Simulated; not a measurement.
Values are calculated unless marked as measured or tabulated.
Th40+, 50 electrons, occupied as [Kr] 4d10 4f4.

Level of theory: non-relativistic Kohn-Sham, LB94 model potential, spin-polarised, spherical densities, point nucleus; open shells are filled with parallel spins first (spin-orbit coupling, left out, can overturn this in heavy ions); relativity is left out, which matters for an element this heavy (a radial shooting solver on a logarithmic mesh with Libxc functionals).

Energy parts (hartree):
kinetic: 23450.1486
electron-nucleus: -52512.8305
Hartree: 5986.3611
(The LB94 potential has no energy functional, so no total or exchange-correlation energy is given.)

Orbitals (lengths in bohr, moments of r in powers of bohr; r(max) is where P^2 peaks):
\begin{tabular}{lrrrrrr}
orbital & occ. & eigenvalue (hartree) & <r^2> & <r^4> & r(max) & <r> \\ \hline
1s up & 1 & -3594.402 & 0.0003766 & 3.569e-07 & 0.01116 & 0.01679 \\
1s down & 1 & -3594.402 & 0.0003766 & 3.569e-07 & 0.01116 & 0.01679 \\
2s up & 1 & -670.1152 & 0.005791 & 0.00005601 & 0.06037 & 0.07032 \\
2s down & 1 & -670.1273 & 0.005791 & 0.00005601 & 0.06037 & 0.07032 \\
2p up & 3 & -650.0565 & 0.004252 & 0.00003473 & 0.04672 & 0.05930 \\
2p down & 3 & -650.0650 & 0.004252 & 0.00003473 & 0.04672 & 0.05930 \\
3s up & 1 & -211.4378 & 0.03453 & 0.001754 & 0.1630 & 0.1742 \\
3s down & 1 & -211.3652 & 0.03447 & 0.001748 & 0.1630 & 0.1741 \\
3p up & 3 & -201.7450 & 0.03150 & 0.001521 & 0.1528 & 0.1653 \\
3p down & 3 & -201.6885 & 0.03145 & 0.001515 & 0.1528 & 0.1651 \\
3d up & 5 & -183.6324 & 0.02386 & 0.0009710 & 0.1192 & 0.1433 \\
3d down & 5 & -183.6100 & 0.02382 & 0.0009673 & 0.1191 & 0.1432 \\
4s up & 1 & -90.63001 & 0.1420 & 0.02796 & 0.3462 & 0.3558 \\
4s down & 1 & -90.34532 & 0.1423 & 0.02809 & 0.3464 & 0.3563 \\
4p up & 3 & -86.17008 & 0.1404 & 0.02782 & 0.3416 & 0.3527 \\
4p down & 3 & -85.88158 & 0.1408 & 0.02797 & 0.3418 & 0.3531 \\
4d up & 5 & -78.00986 & 0.1339 & 0.02639 & 0.3259 & 0.3424 \\
4d down & 5 & -77.71349 & 0.1343 & 0.02656 & 0.3261 & 0.3429 \\
4f up & 4 & -67.37660 & 0.1129 & 0.02038 & 0.2670 & 0.3148 \\
4f down & 0 & -67.09494 & 0.1131 & 0.02048 & 0.2665 & 0.3150 \\
\end{tabular}

The highest occupied level is 4f up at -1833.4 eV. For comparison, the ionisation energy in NIST's Atomic Spectra Database is 1830 eV (theoretical). In exact Kohn-Sham theory the highest level is minus the ionisation energy, but local and semilocal functionals leave it too shallow, through self-interaction and a potential that decays too fast; potentials with the right tail come closer. The density falls to 0.001 e/bohr^3 at r = 1.00 bohr. Spin moment in Bohr magnetons: 4.

Cost: the calculation behind this took 0.16 s (wall time) on one thread (processor not recorded).
